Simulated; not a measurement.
Reactions of `CC[CH2][SnH3]`.

Program: an electronic-structure code. Geometries: PBE0-D4/def2-TZVP. ΔE: electronic, gas phase. CCSD(T)/CBS is the MP2 limit (def2-TZVPP, def2-QZVPP) plus CCSD(T) − MP2 in def2-TZVPP, frozen cores. This one scheme is used for every species. DFT in def2-TZVPP. Elements past krypton have def2 core potentials. For Sn outer-core shells are correlated without core-valence functions, which leaves a few kJ/mol of doubt a bond. One conformer a species, not always the lowest.

| reaction | B2PLYP (kcal/mol) | ωB97X-V (kcal/mol) |
| --- | --- | --- |
| `CC[CH2][SnH3]` + `CC(C)C` → `CCCC(C)(C)C` + `[SnH4]` | 4.5 | 1.8 |
| `CC[CH2][SnH3]` + `C[SiH2]O` → `C[SiH](O)[SnH3]` + `CCC` | -10.4 | -10.6 |
| `CC[CH2][SnH3]` + `CNC` → `CCCCNC` + `[SnH4]` | 2.9 | 1.0 |
| `CC[CH2][SnH3]` + `N[SiH3]` → `[SiH3][NH][SnH3]` + `CCC` | -7.2 | -7.3 |
| `CC[CH2][SnH3]` + `BC=C` → `B[C](=C)[SnH3]` + `CCC` | -1.4 | -1.4 |
| `CC[CH2][SnH3]` + `FCC(F)F` → `FC[CH](F)[SnH3]` + `CCCF` | 9.3 | 9.2 |
| `CC[CH2][SnH3]` + `[SiH3]SS` → `CCSS[SiH3]` + `[CH3][SnH3]` | -5.0 | -5.0 |
| `CC[CH2][SnH3]` + `Sc1ccccc1` → `CCSc1ccccc1` + `[CH3][SnH3]` | -2.4 | -2.5 |
| `CC[CH2][SnH3]` + `C=C[Si](Cl)(Cl)Cl` → `Cl[Si](Cl)(Cl)[SnH3]` + `C=CCCC` | -1.9 | -2.2 |
| `CC[CH2][SnH3]` + `O=COCS` → `O=C[O][SnH3]` + `CCCCS` | -27.4 | -27.5 |

Give the CCSD(T)/CBS values in the same order. (An estimate is asked.)

The calculation gave: 3.6, -9.8, 3.6, -6.8, -1.2, 9.8, -4.9, -2.4, -1.2, -28.2 kcal/mol.

Largest T1 diagnostic: 0.017, for `O=C[O][SnH3]`.

Wall-clock times of runs on species here (5 to 23 atoms): PBE0-D4/def2-TZVPP single point (27 runs), 0.6 to 15 s each on 2 to 4 threads, plus one NVIDIA H100 GPU for 4 of the runs; PBE0-D4/def2-TZVP vibrational analysis (19 runs), 15 s to 9.5 min each on 2 to 4 threads, plus one NVIDIA H100 GPU for one of the runs. They ran on various AMD EPYC, Arm Neoverse and Intel Xeon processors (where recorded). Some hosts and some GPUs were shared with other jobs. The program was a development build.
